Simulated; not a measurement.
Program: an electronic-structure code.

Input file:

```yaml
crystal:
  periodic: [false, false, false]
  atoms:
    - { symbol: Ge, position_ang: [-0.149691, 0.444617, 0.140218] }
    - { symbol: C, position_ang: [-0.139968, 0.419018, 2.095184] }
    - { symbol: H, position_ang: [-1.151426, 0.292112, 2.483774] }
    - { symbol: H, position_ang: [0.474089, -0.403054, 2.465364] }
    - { symbol: H, position_ang: [0.263295, 1.352453, 2.49041] }
    - { symbol: H, position_ang: [1.278657, 0.634019, -0.406213] }
    - { symbol: H, position_ang: [-1.028187, 1.59771, -0.382658] }
    - { symbol: H, position_ang: [-0.70606, -0.880997, -0.41489] }
    - { symbol: H, position_ang: [1.12153, -3.049068, 0.898531] }
    - { symbol: H, position_ang: [0.000309, 0.544617, 0.140218] }
basis:
  gaussian: { orbitals: def2-mTZVP }
hamiltonian:
  xc: pbe0
neb:
  order_check: false
  images: 5
  f_tol: 0.05
  max_iterations: 8
  max_displacement: 0.02
  optimiser: fire
  final_atoms:
    - { symbol: Ge, position_ang: [-0.06865185, -0.38499039, -0.95337769] }
    - { symbol: C, position_ang: [0.31587762, -0.1955921, 3.14307099] }
    - { symbol: H, position_ang: [-0.75968872, -0.14780235, 2.97523907] }
    - { symbol: H, position_ang: [0.51851229, -0.14961795, 4.21331932] }
    - { symbol: H, position_ang: [0.8001495, 0.644985, 2.64664061] }
    - { symbol: H, position_ang: [1.23277937, 0.38202748, -0.67228347] }
    - { symbol: H, position_ang: [-1.2504932, 0.35936085, -0.31393373] }
    - { symbol: H, position_ang: [-0.28701969, -0.48393663, -2.47154677] }
    - { symbol: H, position_ang: [0.03111054, -1.79845197, -0.36011554] }
    - { symbol: H, position_ang: [0.70692515, -1.13028193, 2.74128822] }
  initial_path: idpp
```

Run as:

```bash
$ dft run input.yaml --threads 1 --pin off --max-ram 2048MiB --backend cpu --events-out ev --progress --plain --runs-dir out
```

Q: What happens when this is run, and what is wrong with the input?

A: The last atom was typed 0.18 Å from the first. The program accepted the input, but its numbers aren't properties of this system. The run was cut off at its time limit.

```
WARN: NEB end point (image 0): max|allowed force component| = 7.627e3 eV/Å (the criterion of neb.relax_end_points is 1.000e-2). That is over neb.f_tol: it is no minimum, so the barrier can be far off. Relax it first
NEB end point (image 6): max|allowed force component| = 1.902e-2 eV/Å (the criterion of neb.relax_end_points is 1.000e-2)
NEB iter   1: max|band force component| = 5.851e1 eV/Å  barrier→ = 0.0000 eV  barrier← = 866.2666 eV  Δτ_max = 0.0200 Å  (297 SCF iters)
NEB iter   2: max|band force component| = 4.714e1 eV/Å  barrier→ = 0.0000 eV  barrier← = 866.2666 eV  Δτ_max = 0.0200 Å  (108 SCF iters)
NEB iter   3: max|band force component| = 3.782e1 eV/Å  barrier→ = 0.0000 eV  barrier← = 866.2666 eV  Δτ_max = 0.0200 Å  (115 SCF iters)
NEB iter   4: max|band force component| = 3.016e1 eV/Å  barrier→ = 0.0000 eV  barrier← = 866.2666 eV  Δτ_max = 0.0200 Å  (118 SCF iters)
NEB iter   5: max|band force component| = 2.386e1 eV/Å  barrier→ = 0.0000 eV  barrier← = 866.2666 eV  Δτ_max = 0.0200 Å  (124 SCF iters)
NEB iter   6: max|band force component| = 1.869e1 eV/Å  barrier→ = 0.0000 eV  barrier← = 866.2666 eV  Δτ_max = 0.0200 Å  (126 SCF iters)
NEB iter   7: max|band force component| = 1.445e1 eV/Å  barrier→ = 0.0000 eV  barrier← = 866.2666 eV  Δτ_max = 0.0200 Å  (124 SCF iters)
Error: SIGTERM received: run cancelled behind 324 evaluations of the mean field
```

The PBE0/def2-mTZVP path search behind this (10 atoms in its input) was stopped at its time limit after 90 s of wall time on one thread of Arm Neoverse V2, with a peak memory of 0.15 GiB. The host was shared, so the time is rough. The program was a development build.
